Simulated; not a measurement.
All-electron atom: Th IV in [Xe] 4f14 5d10 5f1 6s1 6p6 6d1 (not the ground configuration). All-electron calculation, scalar-relativistic Kohn-Sham, BP86, spin-polarised, spherical densities, finite nucleus; open shells are filled with parallel spins first (spin-orbit coupling, left out, can overturn this in heavy ions); Fermi nuclear charge, rms radius 5.7848 fm. Program: a radial shooting solver on a logarithmic mesh with Libxc functionals.

Local quantities along the radius. ELF = 1/(1 + alpha^2) is the electron localisation function; alpha = (tau - tau_W)/tau_unif compares the Pauli kinetic energy density with that of the uniform gas (summed over spins). tau is taken from the large components.

```
   r/bohr * ELF (the largest magnitude, 0.999, reaches the edge; | marks zero)
 0.001193 |                                                      *
 0.001617 |                                                      *
 0.002191 |                                                      *
  0.00297 |                                                      *
 0.004025 |                                                      *
 0.005455 |                                                     *
 0.007393 |                                                    *
  0.01002 |                                               *
  0.01358 |                                *
   0.0184 |                  *
  0.02494 |                      *
   0.0338 |                                    *
  0.04581 |                                       *
  0.06209 |                          *
  0.08482 |                    *
    0.115 |                                   *
   0.1558 |                                 *
   0.2111 |                *
   0.2862 |                                  *
   0.3878 |                                   *
   0.5256 |                *
   0.7123 |                                *
   0.9654 |                              *
    1.308 |                 *
    1.773 |                               *
    2.403 |                           *
    3.257 |      *
    4.414 |*
    5.982 *
```

On this mesh the ELF has minima near r = 0.021, 0.073, 0.21, 0.53, 1.3 bohr, which separate the shells, and maxima near 0.039 (0.74), 0.13 (0.71), 0.33 (0.72), 0.83 (0.67), 2.1 (0.62).

Self-consistent cycle (total energy in hartree, residual of the potential): 1: -26410.89333, 2e+01; 2: -26429.46905, 1e+01; 3: -26433.51054, 1e+00; 4: -26433.19864, 5e-01; 5: -26433.22308, 1e-01; 6: -26433.23350, 2e-02; 7: -26433.23374, 4e-03; 8: -26433.23373, 1e-03; 9: -26433.23374, 5e-06; 10: -26433.23374, 1e-06; 11: -26433.23374, 5e-06; 12: -26433.23374, 7e-08; 13: -26433.23374, 3e-08; 14: -26433.23374, 1e-08.

Cost: the calculation behind this needed 0.32 s on one thread of Arm Neoverse V2. The host was shared, so the time is rough.
